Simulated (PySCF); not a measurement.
Dipole moment (D) of eight silicon and germanium compounds: PBE beside B3LYP, computed with PySCF for isolated molecules in the bases named; differences from unrounded values. The eight are the first of their class met in an unordered collection, after screening for sound electronic states; none was chosen by its value, except that the dipole had to exceed 0.05 D. Each molecule has one DFT geometry for both levels.

```json
[
 {"molecule": "CH₇NSi₃, SMILES [SiH3][Si@H]1N=C[SiH2]1", "basis": "def2-TZVP", "B3LYP": "1.61", "PBE": "1.41", "difference": "-0.20"},
 {"molecule": "C5H8Si, SMILES C#C[C@@H]1C[C@@H]1[SiH3]", "basis": "def2-TZVP", "B3LYP": "1.09", "PBE": "1.13", "difference": "0.05"},
 {"molecule": "C2H7NOSi2, SMILES CC1=N[SiH2]O[SiH2]1", "basis": "def2-TZVP", "B3LYP": "1.66", "PBE": "1.58", "difference": "-0.09"},
 {"molecule": "1,3-azasiletidine (C2H7NSi), SMILES C1NC[SiH2]1", "basis": "def2-TZVP", "B3LYP": "1.00", "PBE": "1.00", "difference": "0.00"},
 {"molecule": "C2H6F2Si, SMILES C[C@@H](F)[SiH2]F", "basis": "def2-TZVP", "B3LYP": "2.65", "PBE": "2.49", "difference": "-0.16"},
 {"molecule": "GeH8N2Si, SMILES N[SiH2][GeH2][NH2]", "basis": "def2-TZVP", "B3LYP": "2.01", "PBE": "1.94", "difference": "-0.07"},
 {"molecule": "Ge(H)2(F)(Et) (C2H7FGe), SMILES C[CH2][GeH2][F]", "basis": "def2-TZVP", "B3LYP": "2.47", "PBE": "2.35", "difference": "-0.12"},
 {"molecule": "CH₁₁ClSi₄, SMILES C([SiH2]Cl)[SiH]([SiH3])[SiH3]", "basis": "def2-TZVP", "B3LYP": "1.65", "PBE": "1.61", "difference": "-0.04"}
]
```

PBE lies below B3LYP in 6 and above it in 1 of the eight; the mean signed difference is -0.08 and the largest -0.20 D.
